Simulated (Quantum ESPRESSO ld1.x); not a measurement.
Results of a calculation; reference values are marked as such.
Species: Cf13+. Configuration: [Hg] 5f3 6p2 (the NIST ground configuration). Code: ld1.x of Quantum ESPRESSO 7.5. Model: scalar-relativistic Kohn-Sham, revPBE, spin-unpolarised, spherical densities, point nucleus. Some entries of the table are withheld. Estimate them.

| orbital | occ. | eigenvalue (hartree) | r(max) (bohr) | <r^2> (bohr^2) |
|---|---|---|---|---|
| 1s | 2 | -5000.87 | 0.007183 | 0.0002169 |
| 2s | 2 | -965.563 | 0.04360 | (1) |
| 2p | 6 | -783.050 | 0.03807 | 0.002992 |
| 3s | 2 | -255.274 | 0.1240 | 0.02063 |
| 3p | 6 | -205.411 | 0.1286 | 0.02278 |
| 3d | 10 | -166.684 | 0.1055 | 0.01908 |
| 4s | 2 | -73.8693 | 0.2753 | 0.09382 |
| 4p | 6 | (2) | 0.2976 | 0.1117 |
| 4d | 10 | -42.8774 | 0.3001 | 0.1208 |
| 4f | 14 | -27.7887 | 0.2573 | 0.1151 |
| 5s | 2 | -23.4517 | (3) | 0.3812 |
| 5p | 6 | (4) | 0.6259 | 0.4832 |
| 5d | 10 | -13.0693 | 0.6934 | 0.6236 |
| 6s | 2 | -9.55413 | (5) | 1.436 |
| 5f | 3 | -8.11739 | 0.8005 | 0.9278 |
| 6p | 2 | -7.85150 | 1.259 | 1.864 |

Answer. 
(1) 2s <r^2> (bohr^2): 0.003215
(2) 4p eigenvalue (hartree): -57.6309
(3) 5s r(max) (bohr): 0.5612
(4) 5p eigenvalue (hartree): -18.2063
(5) 6s r(max) (bohr): 1.105

Cost: the run behind this needed 0.95 s of wall time on one thread of Intel Xeon at 2.6 GHz. The host was shared with other jobs, which can slow a run.
